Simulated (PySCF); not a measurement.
Results of a calculation; reference values are marked as such.
# SiGe3H9

SiGe3H9 is a small molecule (built as: Si site whose three back bonds go to GeH3, GeH3, GeH3), neutral, doublet. The structure, one conformer, was relaxed in the gas phase by PBE0-D3(BJ)/def2-SVP. No frequency run checks that it is a minimum.

SMILES: [GeH3][Si]([GeH3])[GeH3]

```xyz
13

Si    0.133   -0.321    0.533
Ge   -1.470   -1.696   -0.560
Ge   -0.711    1.770    1.286
Ge    2.208   -0.145   -0.615
H    -0.849   -3.072   -0.868
H    -1.944   -1.066   -1.887
H    -2.697   -1.894    0.350
H    -1.952    1.552    2.172
H    -1.113    2.674    0.101
H     0.369    2.499    2.108
H     3.211    0.652    0.240
H     2.040    0.578   -1.969
H     2.784   -1.549   -0.883
```
Atoms count from 1 in this order.

EPR values by unrestricted B3LYP, IGLO-III on Si, def2-TZVP-core on Ge, pcH-1 on H (-core: s and p functions uncontracted, three tight s functions added).

Predict g and the largest hyperfine couplings. Where does the spin sit?

g = 2.0005, 2.0064, 2.0065. The spin sits on Si1 (97 %, bonded to 3 Ge) by Mulliken populations.
```csv
atom,isotope,isotropic (MHz),"dipolar, principal values (MHz)"
Si1,29Si,-319.7,"-164.2, 82.1, 82.2"
H9,1H,74.8,"-1.6, -0.8, 2.4"
H6,1H,74.7,"-1.6, -0.8, 2.4"
H12,1H,74.7,"-1.6, -0.8, 2.4"
H11,1H,-1.4,"-2.0, -1.2, 3.2"
H5,1H,-1.3,"-2.0, -1.2, 3.2"
```

How do the isotropic couplings move with BHandHLYP?

Si1 -319.7 to -350.1 MHz, H9 74.8 to 72.1 MHz, H6 74.7 to 72.0 MHz, H12 74.7 to 72.0 MHz.

Hyperfine couplings lack scalar relativity, which matters from Cu on.

Of two timed runs behind this (inputs of 13 atoms), the shorter needed 9.4 min of wall time and the longer 12 min, on one thread of AMD EPYC 7R43. The hosts were shared with other jobs.
